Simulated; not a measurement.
# One elementary step

Start structure (CH₉F₃OSi₂, singlet), relaxed at PBE0-D4/def2-TZVP:

| atom | x (Å) | y (Å) | z (Å) |
| --- | --- | --- | --- |
| Si1 | -0.5470 | 1.1248 | -0.6826 |
| Si2 | 1.1246 | -0.2862 | -1.5327 |
| F3 | -2.0013 | 0.5579 | -1.0503 |
| F4 | -0.4524 | 2.5050 | -1.4887 |
| C5 | -0.4666 | 1.5232 | 1.1184 |
| H6 | -0.7986 | -2.0306 | 1.0481 |
| O7 | -0.8782 | -1.7405 | 0.1344 |
| H8 | 1.4018 | -1.4226 | 1.1373 |
| F9 | 1.1607 | -1.6574 | 2.0053 |
| H10 | 2.1347 | 0.5061 | -2.2862 |
| H11 | 1.8850 | -0.9188 | -0.4087 |
| H12 | 0.5926 | -1.3586 | -2.4055 |
| H13 | -0.4719 | 0.6198 | 1.7293 |
| H14 | -1.3176 | 2.1486 | 1.4012 |
| H15 | 0.4492 | 2.0786 | 1.3368 |
| H16 | -1.8151 | -1.6495 | -0.0562 |

The step: CH₆F₂Si₂ ([CH3][Si]([F])([F])[SiH3]) + H₂O + HF → CH₄F₂OSi ([CH3][Si]([OH])([F])[F]) + SiH₄ + HF; bonds formed: Si1–O7, Si2–H8, H6–F9; bonds broken: Si1–Si2, H6–O7, H8–F9. Program: an electronic-structure code. Basis: def2-TZVPP and def2-QZVPP. Cores are frozen in the correlated methods. Extrapolation: Hartree–Fock as exp(−7.88 √X), correlation as X^−2.97. Energies below are by CCSD(T) at an estimated basis limit (MP2 extrapolated from triple and quadruple zeta, plus CCSD(T) − MP2 in triple zeta).

Question: What are the electronic barrier and the energy of the step, from the start structure to the end structure? (To be estimated.)

Answer: Computed: Barrier 172.4 kJ/mol; step energy -136.6 kJ/mol (downhill); reverse barrier, their difference, 309.0 kJ/mol. Barrier and step energy count from the start structure, the reverse barrier from the end structure.

The saddle point: One imaginary mode of 1199i cm⁻¹.
```csv
pair,start (Å),saddle (Å),end (Å)
Si1–O7,3.00,1.90,1.64
Si2–H8,2.92,1.75,1.48
H6–F9,2.21,1.32,0.94
Si1–Si2,2.35,2.60,4.37
H6–O7,0.96,1.07,1.68
H8–F9,0.93,1.29,3.06
```

Zero-point energy (harmonic, PBE0-D4): ZPE is 272.5 kJ/mol at the start and 266.3 kJ/mol at the saddle, so the barrier goes from 172.4 to 166.3 kJ/mol.

The T1 diagnostic stays at or below 0.013.

Labels in which every atom is bracketed show which atoms are joined, not bond orders.

For scale, one of the runs: CCSD(T)/def2-TZVPP, 365 basis functions, launched by `dft run in.yaml --threads 4 --pin off --events-out ev --progress --plain --max-ram 46080MiB --backend cuda --devices 0, --max-vram 37GiB`. Hardware: 4 CPU threads of an AMD EPYC 7R13 and a share of one NVIDIA H100, shared host. Wall time 18 s; peak host memory 0.9 GiB.
